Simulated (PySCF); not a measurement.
PySCF input:

```python
from pyscf import gto, scf, dft

mol = gto.M(
    atom='''
    Ga    0.39713029   -0.00459403    0.42121933
    Cl    0.98926004    0.33117172   -1.65455401
    Cl   -1.71343880   -0.32279437    0.88644818
    ''',
    basis='def2-tzvpd',
    charge=-1,
    spin=0,
    verbose=4,
)

mf = dft.RKS(mol, xc='m062x').density_fit(auxbasis='def2-universal-jkfit')
mf.grids.level = 4
mf.conv_tol = 1e-9
mf.max_cycle = 100
mf.max_memory = 1500
mf.kernel()
if not mf.converged:
    mf = mf.newton()
    mf.kernel(mf.make_rdm1())
mf.analyze()
```

### Question
Which total energy does the run end on?

### Answer
-2845.41897 Eh (M06-2X/def2-TZVPD).
